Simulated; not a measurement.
Values are calculated unless marked as measured or tabulated.
Q: Valence configurations of Fm (all share [Rn]). Level of theory: scalar-relativistic Kohn-Sham, LDA (Slater exchange, Perdew-Wang correlation), spin-polarised, spherical densities, finite nucleus; open shells are filled with parallel spins first (spin-orbit coupling, left out, can overturn this in heavy ions); Fermi nuclear charge, rms radius 5.89 fm (estimated from 0.836 A^(1/3) + 0.57 fm) (a radial shooting solver on a logarithmic mesh with Libxc functionals). Order these by energy: 5f13 7s1; 5f11 7s2 7p1; 5f12 7s2; 5f11.5 7s2 7p0.5; 5f12 6d0.5 7s1.5; 5f12 7s1 7p1; 5f12 7s1.5 7p0.5; 5f10 6d2 7s2; 5f12 6d1 7s1; 5f11 6d1 7s2.

A: From the lowest, in eV above it: 5f12 7s2 0.000; 5f13 7s1 1.143; 5f12 7s1.5 7p0.5 1.588; 5f12 6d0.5 7s1.5 1.625; 5f11.5 7s2 7p0.5 2.563; 5f12 6d1 7s1 3.028; 5f12 7s1 7p1 3.052; 5f11 6d1 7s2 5.390; 5f11 7s2 7p1 6.576; 5f10 6d2 7s2 13.632. NIST lists [Rn] 5f12 7s2 as the ground configuration; this level of theory agrees among the configurations tried. The energies are those of spherical high-spin densities, not of single terms.

Run times: 10 timed runs behind this took 0.2 to 0.44 s of wall time each (median 0.21 s), on one thread (processor not recorded).
